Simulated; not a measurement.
Values are calculated unless marked as measured or tabulated.
All-electron atom: the mercury ion Hg4+ in [Xe] 4f14 5d6 6s2 (not the ground configuration). Level of theory: scalar-relativistic Kohn-Sham, SOGGA, spin-polarised, spherical densities, point nucleus; open shells are filled with parallel spins first (spin-orbit coupling, left out, can overturn this in heavy ions) (a radial shooting solver on a logarithmic mesh with Libxc functionals).

X-ray form factor f0, the Fourier transform of the density (f0(0) = 76):

| sin(theta)/lambda (1/angstrom) | f0 (electrons) |
|---|---|
| 0.05 | 75.311 |
| 0.1 | 73.373 |
| 0.15 | 70.511 |
| 0.2 | 67.118 |
| 0.25 | 63.534 |
| 0.3 | 59.992 |
| 0.4 | 53.450 |
| 0.5 | 47.790 |
| 0.6 | 42.935 |
| 0.8 | 35.095 |
| 1 | 29.009 |
| 1.25 | 23.245 |
| 1.5 | 19.262 |
| 2 | 14.880 |

The calculation behind this took 0.35 s on one thread (processor not recorded).
